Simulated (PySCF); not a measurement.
Two species compared at the same levels of theory.

First species: C6H14P2.
Geometry (GFN2-xTB, Å), atoms numbered from 1 in this order:
```xyz
22
C6H14P2 angstrom
C      3.6155    0.1103   -0.5033
C      2.5250    0.6669   -1.0002
C      1.2734    0.8947   -0.2301
P     -0.0742   -0.2509   -0.8646
C      0.5920   -1.8233   -0.1461
P     -1.5365    0.1928    0.7195
C     -2.2363    1.7383   -0.0299
C     -2.8563   -0.9751    0.1394
H      4.4964   -0.0514   -1.1008
H      3.6751   -0.1966    0.5285
H      2.4914    0.9654   -2.0403
H      1.4243    0.7189    0.8379
H      0.9202    1.9187   -0.3810
H     -0.0592   -2.6512   -0.4199
H      0.6641   -1.7594    0.9389
H      1.5799   -2.0013   -0.5690
H     -1.5587    2.5704    0.1507
H     -2.3906    1.6207   -1.1015
H     -3.1867    1.9576    0.4542
H     -2.5723   -1.9967    0.3835
H     -3.0158   -0.8889   -0.9343
H     -3.7813   -0.7405    0.6641
```

Second species: C₂H₁₃ClN₂Si₃.
InChI=1S/C2H13ClN2Si3/c3-8-5(7)2-1-4-6/h4H,1-2,8H2,6-7H3

Levels: PBE0/pcSseg-1 for dipole moment, HOMO energy, LUMO energy and HOMO–LUMO gap; GFN2-xTB for rotational constant A and rotational constant C. Geometries: GFN2-xTB. All species are isolated and taken at one optimised geometry, non-relativistic unless stated. Electronic properties by PySCF.

The conformers computed, where there is a choice (atom-mapped SMILES and torsion angles):
- `[CH2:1]=[CH:2][CH2:3][P:4]([CH3:5])[P:6]([CH3:7])[CH3:8]`: C1–C2–C3–P4 -111°, C2–C3–P4–C5 73°, C3–P4–P6–C7 83°
- `[SiH3:1][NH:2][CH2:3][CH2:4][N:5]([SiH3:6])[SiH2:7][Cl:8]`: Si1–N2–C3–C4 -82°, N2–C3–C4–N5 173°, C3–C4–N5–Si6 76°, C4–N5–Si7–Cl8 176°

Values for the first species:

| Quantity | Value |
| --- | --- |
| Dipole moment | 0.37 D |
| HOMO energy | -6.09 eV |
| LUMO energy | -0.03 eV |
| HOMO–LUMO gap | 6.06 eV |
| Rotational constant A | 2.737 GHz |
| Rotational constant C | 0.679 GHz |

(1) Estimate the same properties for the second species, and the change in each.

Answers

(1) 
| property | first | second | second less first |
| --- | --- | --- | --- |
| dipole moment | 0.37 D | 1.85 D | +1.48 D |
| HOMO energy | -6.09 eV | -6.66 eV | -0.57 eV |
| LUMO energy | -0.03 eV | 0.19 eV | +0.22 eV |
| HOMO–LUMO gap | 6.06 eV | 6.85 eV | +0.79 eV |
| rotational constant A | 2.737 GHz | 1.742 GHz | -0.995 GHz |
| rotational constant C | 0.679 GHz | 0.365 GHz | -0.314 GHz |

On the first: A dipole of 0.37 D is allowed in C1, and pure rotational transitions are dipole-allowed. In atomic units the dipole is 0.14 e·bohr (1 au = 2.5417 D).

On the second: In atomic units the dipole is 0.73 e·bohr (1 au = 2.5417 D). A dipole of 1.85 D is allowed in C1, and pure rotational transitions are dipole-allowed.

Timing: two timed runs behind this (PBE0/pcSseg-1 NMR shielding; inputs of 21 to 22 atoms) took 54 s of wall time each, on one thread of Arm Neoverse V1. The hosts were shared, so the times are rough.
